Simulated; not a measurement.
Ionisation ladder of tin, from Sn XXIII to Sn XLIV. Each ion is in the ground configuration listed by NIST, and IE = E(next ion) - E(this ion). All-electron calculation, scalar-relativistic Kohn-Sham, exchange-only LDA, spin-polarised, spherical densities, point nucleus; open shells are filled with parallel spins first (spin-orbit coupling, left out, can overturn this in heavy ions). Program: a radial shooting solver on a logarithmic mesh with Libxc functionals.

| species | configuration | E (hartree) | IE, Delta-SCF (eV) | <r> HOMO (bohr) | IE, NIST (eV) | kind | error (eV) |
|---|---|---|---|---|---|---|---|
| Sn XXIII | [Ar] 3d10 | -5953.66861 | 1128.2 | 0.305 | 1127 | theory | +1.2 |
| Sn XXIV | [Ar] 3d9 | -5912.20975 | 1198.6 | 0.301 | 1195 | theory | +3.6 |
| Sn XXV | [Ar] 3d8 | -5868.16114 | 1270.4 | 0.297 | 1269 | theory | +1.4 |
| Sn XXVI | [Ar] 3d7 | -5821.47581 | 1343.3 | 0.293 | 1347 | theory | -3.7 |
| Sn XXVII | [Ar] 3d6 | -5772.11038 | 1417.3 | 0.289 | 1421 | theory | -3.7 |
| Sn XXVIII | [Ar] 3d5 | -5720.02655 | 1514.8 | 0.284 | 1508 | theory | +6.8 |
| Sn XXIX | [Ar] 3d4 | -5664.35929 | 1593.5 | 0.280 | 1596 | theory | -2.5 |
| Sn XXX | [Ar] 3d3 | -5605.79897 | 1673.4 | 0.277 | 1676 | theory | -2.6 |
| Sn XXXI | [Ar] 3d2 | -5544.30106 | 1754.5 | 0.274 | 1763 | theory | -8.5 |
| Sn XXXII | [Ar] 3d1 | -5479.82473 | 1836.5 | 0.271 | 1844 | theory | -7.5 |
| Sn XXXIII | [Ar] | -5412.33439 | 2091.0 | 0.301 | 2074 | semi-emp. | +17.0 |
| Sn XXXIV | [Ne] 3s2 3p5 | -5335.49300 | 2164.2 | 0.299 | 2142 | semi-emp. | +22.1 |
| Sn XXXV | [Ne] 3s2 3p4 | -5255.95890 | 2236.7 | 0.297 | 2227 | semi-emp. | +9.7 |
| Sn XXXVI | [Ne] 3s2 3p3 | -5173.76336 | 2332.7 | 0.294 | 2326 | semi-emp. | +6.7 |
| Sn XXXVII | [Ne] 3s2 3p2 | -5088.03864 | 2408.8 | 0.292 | 2443 | semi-emp. | -34.2 |
| Sn XXXVIII | [Ne] 3s2 3p1 | -4999.51847 | 2484.0 | 0.290 | 2499 | semi-emp. | -15.0 |
| Sn XXXIX | [Ne] 3s2 | -4908.23485 | 2683.5 | 0.298 | 2687 | semi-emp. | -3.5 |
| Sn XL | [Ne] 3s1 | -4809.61626 | 2765.7 | 0.296 | 2762.5 | semi-emp. | +3.2 |
| Sn XLI | [Ne] | -4707.98048 | 6488.1 | 0.107 | 6421 | semi-emp. | +67.1 |
| Sn XLII | [He] 2s2 2p5 | -4469.54717 | 6695.1 | 0.106 | 6631 | semi-emp. | +64.1 |
| Sn XLIII | [He] 2s2 2p4 | -4223.50734 | 6898.6 | 0.105 | 6859 | semi-emp. | +39.6 |
| Sn XLIV | [He] 2s2 2p3 | -3969.98707 | 7178.9 | 0.104 | 7080 | semi-emp. | +98.9 |

Reference values: NIST Atomic Spectra Database (exp. = measured, semi-emp. = semi-empirical, theory = theoretical value adopted there). The ionisation energy per charge of the ion left behind rises most, in proportion, at Sn XLI ([Ne]), from 69.141 to 158.25 eV. Against the entries that are not theoretical the mean signed error is +0.4 % and the largest -1.4 %. Open shells are spherical and high-spin; term and fine-structure splittings are not resolved. Spin-orbit splitting is averaged out at the scalar-relativistic level.

Timing: 23 timed runs behind this took 0.06 to 0.14 s of wall time each (median 0.1 s), on one thread (processor not recorded).
